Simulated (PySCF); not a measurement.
PySCF was given this input:
```python
from pyscf import gto, scf, mp

mol = gto.Mole()
mol.atom = '''
    C     0.87874214   -0.57746196    0.01178248
    C     2.36128716   -0.21090347    0.01892378
    C     0.05260727    0.70987802    0.08469850
    H     0.66331677   -1.19415500    0.89661526
    H     0.68416168   -1.22068093   -0.87379508
    H     2.99566787   -1.10167485    0.03968092
    Cl   -1.73162036    0.11908892    0.00897987
    H     2.61173789    0.36877995   -0.87023935
    H     2.58650261    0.40082008    0.89158272
    H     0.14033970    1.19332350   -0.92893097
'''
mol.basis = 'def2-svpd'
mol.charge = -1
mol.verbose = 4
mol.build()

mf = scf.RHF(mol)
mf.kernel()

pt = mp.MP2(mf, frozen=8)
pt.kernel()
print('E(MP2) = %.10f' % pt.e_tot)
```

Problem. What is the computed SCF-reference Mulliken (on the basis functions themselves) charges in atom order (PySCF with MP2/def2-SVPD)?

Solution. C1 -0.46, C2 0.21, C3 -0.24, H4 0.00, H5 0.04, H6 0.02, Cl7 -0.72, H8 0.00, H9 0.06, H10 0.10

Problem. What is the computed number of basis functions (MP2/def2-SVPD)?

Solution. 135

Problem. What is the computed total energy (MP2/def2-SVPD)?

Solution. -576.9174 Eh
